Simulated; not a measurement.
`CN[SiH2]F` + `[SiH3]`• → `C[N][SiH2]F`• + SiH₄ at 500 K and 1 bar (hydrogen abstraction from the N–H bond).

Program: an electronic-structure code. Geometries: PBE0-D4/def2-TZVP. ΔE: electronic, gas phase. CCSD(T)/CBS adds triple-zeta CCSD(T) − MP2 to the extrapolated MP2 energy (def2 sets, frozen cores). This one scheme is used for every species. Open shells (•) are unrestricted, without spin–orbit coupling. Each species was taken in one conformer, which may not be the lowest.

| species | CCSD(T)/CBS energy (Eh) | H − E (kJ/mol) | S (J/(mol·K)) |
| --- | --- | --- | --- |
| `CN[SiH2]F` | -485.32263 | 236.7 | 372.4 |
| `[SiH3]`• | -290.80808 | 75.1 | 240.4 |
| `C[N][SiH2]F`• | -484.63769 | 197.6 | 386.8 |
| SiH₄ | -291.46306 | 102.4 | 230.9 |

H − E and S are ideal-gas, rigid-rotor, harmonic terms from PBE0-D4/def2-TZVP, for one conformer and one mirror image of each species, with the whole ground term of open shells counted as degenerate. 1 Eh = 2625.50 kJ/mol, R = 8.31446 J/(mol·K).

Problem. By hand: ΔE, ΔH, ΔS and ΔG.

Solution. ΔE = (-484.63769) + (-291.46306) − (-485.32263) − (-290.80808) = 0.02996 Eh = 78.7 kJ/mol. Δ(H − E) = 197.6 + 102.4 − 236.7 − 75.1 = -11.8, so ΔH = 66.9 kJ/mol. ΔS = 386.8 + 230.9 − 372.4 − 240.4 = 4.9 J/(mol·K). ΔG = 66.9 − 500 × (4.9)/1000 = 64.5 kJ/mol.

Problem. By hand: the equilibrium constant, and the temperature at which ΔG would vanish if ΔH and ΔS stayed fixed.

Solution. log₁₀ K = −ΔG/(RT ln 10) = -6.7. ΔG = 0 at ΔH/ΔS = 13653 K, far beyond where these terms or the molecules hold.

The number of gas molecules stays the same, so ΔS is small and ΔH decides. A doubt of 5 kJ/mol in ΔE shifts log₁₀ K by 0.5 here. Other conformers and mirror images would add mixing entropy, several J/(mol·K) or more a flexible species. Modes under 60 cm⁻¹, often nearly free rotors, make the harmonic entropy too high. These are equilibria of isolated gas molecules and say nothing of rates. Largest T1 diagnostic: 0.015 (customary marks: 0.02 for closed shells, 0.045 for open ones).

Wall times of runs on species here (4 to 10 atoms): PBE0-D4/def2-TZVP relaxation (4 runs), 2 to 42 s each; PBE0-D4/def2-TZVP vibrational analysis (4 runs), 9 s to 3.2 min each. They ran on 2 to 4 threads of AMD EPYC 7R13 or Arm Neoverse V2 (where recorded). Some hosts were shared, so the times are rough. The program was a development build.
